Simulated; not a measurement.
All-electron atom: neutral nobelium in [Rn] 5f14 7s2 (the NIST ground configuration). All-electron calculation, scalar-relativistic Kohn-Sham, LDA (Slater exchange, VWN5 correlation), spin-polarised, spherical densities, finite nucleus; Fermi nuclear charge, rms radius 5.9 fm (estimated from 0.836 A^(1/3) + 0.57 fm). Program: a radial shooting solver on a logarithmic mesh with Libxc functionals.

Normalised radial functions P(r) = r R(r), r in bohr:

| r | 6s | 5f |
|---|---|---|
| 0.0004924 | 0.0637 | 0.0000 |
| 0.0006781 | 0.0773 | 0.0000 |
| 0.0009338 | 0.0928 | 0.0000 |
| 0.001286 | 0.1096 | 0.0000 |
| 0.001785 | 0.1272 | 0.0000 |
| 0.002458 | 0.1426 | 0.0000 |
| 0.003386 | 0.1525 | 0.0000 |
| 0.004662 | 0.1516 | 0.0000 |
| 0.006421 | 0.1324 | 0.0001 |
| 0.008842 | 0.0868 | 0.0002 |
| 0.01227 | 0.0076 | 0.0006 |
| 0.0169 | -0.0943 | 0.0017 |
| 0.02328 | -0.1904 | 0.0050 |
| 0.03206 | -0.2219 | 0.0142 |
| 0.04415 | -0.1238 | 0.0374 |
| 0.0608 | 0.1027 | 0.0905 |
| 0.0844 | 0.3025 | 0.1974 |
| 0.1162 | 0.2007 | 0.3588 |
| 0.1601 | -0.2102 | 0.5225 |
| 0.2204 | -0.4234 | 0.5431 |
| 0.3035 | 0.0228 | 0.2604 |
| 0.418 | 0.5880 | -0.3053 |
| 0.5757 | 0.2833 | -0.8558 |
| 0.7991 | -0.6770 | -1.0557 |
| 1.101 | -1.1053 | -0.8810 |
| 1.516 | -0.7876 | -0.5699 |
| 2.087 | -0.3149 | -0.3048 |
| 2.874 | -0.0698 | -0.1384 |
| 3.958 | -0.0076 | -0.0530 |
| 5.495 | -0.0003 | -0.0156 |
| 7.567 | 0.0000 | -0.0033 |
| 10.42 | 0.0000 | -0.0004 |

6s: eigenvalue -63.970 eV, 5 radial nodes at r = 0.0126, 0.0533, 0.138, 0.300, 0.637 bohr, <r> = 1.21 bohr, 90 % of the charge inside 1.72 bohr. 5f: eigenvalue -5.998 eV, 1 radial node at r = 0.356 bohr, <r> = 1.06 bohr, 90 % of the charge inside 1.72 bohr.

Cost: the run behind this took 2 s of wall time on one thread (processor not recorded).
